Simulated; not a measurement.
Results at the PBE0-D4/def2-TZVP geometry: HOMO energy (ωB97M-V/def2-TZVPP) -10.01 eV; size of the dipole moment (ωB97M-V/def2-TZVPP) 0.93 D; size of the dipole moment (PBE/def2-TZVPP) 0.75 D.

(1) Which molecule gave them?
A. `C[O][Ga]([SH])[O]C`
B. `[SiH3][N]([SiH3])[GaH2]`
C. `[CH3][GaH][CH3]`
D. `C[CH](C)[Ga]([CH3])[Cl]`

## Answers

(1) B. The others give `C[CH](C)[Ga]([CH3])[Cl]`: -9.46, 2.77, 2.71; `C[O][Ga]([SH])[O]C`: -9.96, 0.46, 0.43; `[CH3][GaH][CH3]`: -9.87, 0.58, 0.65.

Wall times of runs on species here: PBE0-D4/def2-TZVP vibrational analysis (3 runs), 84 s to 2.6 min each. They ran on 2 to 4 threads of Intel Xeon at 2.6 GHz (where recorded), plus one NVIDIA H100 GPU for one of the runs. Some shared hosts and GPUs; development build.
